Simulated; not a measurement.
Results of a calculation; reference values are marked as such.
Species: Ir3+. Configuration: [Kr] 4d10 4f14 5s2 5p5 5d6 6p1 (not the ground configuration). Code: a radial shooting solver on a logarithmic mesh with Libxc functionals. Model: Dirac Kohn-Sham, exchange-only LDA, spin-unpolarised, spherical densities, point nucleus; open shells fill j = l - 1/2 first.

Radial electron density D(r) = 4 pi r^2 rho(r):

r (bohr)   D(r) (e/bohr)
0.0008836          7.851
0.001029           9.871
0.001198           12.36
0.001394           15.42
0.001623           19.14
0.001889           23.62
0.002182           28.64
0.00254            34.85
0.002957           42.01
0.003443           50.12
0.004008           59.08
0.004666           68.66
0.005432           78.51
0.006323           88.13
0.007361           96.85
0.00857            103.9
0.009977           108.7
0.01161            110.6
0.01352            109.6
0.01574            106.2
0.01832            101.8
0.02133            98.38
0.02464            98.18
0.02868            102.8
0.03339            112.4
0.03887            125.1
0.04525            136.6
0.05268            142.1
0.06133            138.7
0.0714             127.9
0.08312            116.1
0.09676            111.1
0.1126             116.6
0.1311             127.2
0.1527             131.5
0.1777             120.9
0.2069             98.40
0.2409             77.55
0.2782             70.59
0.3238             76.31
0.377              83.32
0.4389             79.80
0.5109             64.72
0.5948             46.05
0.6925             31.64
0.8061             23.53
0.9385             19.17
1.093              15.61
1.272              11.76
1.481              8.029
1.724              5.048
2.007              3.013
2.336              1.749
2.72              0.9834
3.141             0.5360
3.656             0.2501
4.257            0.09656
4.955            0.02897
5.769           0.006368
6.716          0.0009683

D(r) has 4 maxima, at r = 0.0119, 0.0535, 0.149, 0.392 bohr, and minima at 0.0231, 0.0960, 0.278 bohr, inside which lie 2.02, 11.05, 30.07 electrons.

The calculation behind this took 0.18 s of wall time on one thread (processor not recorded).
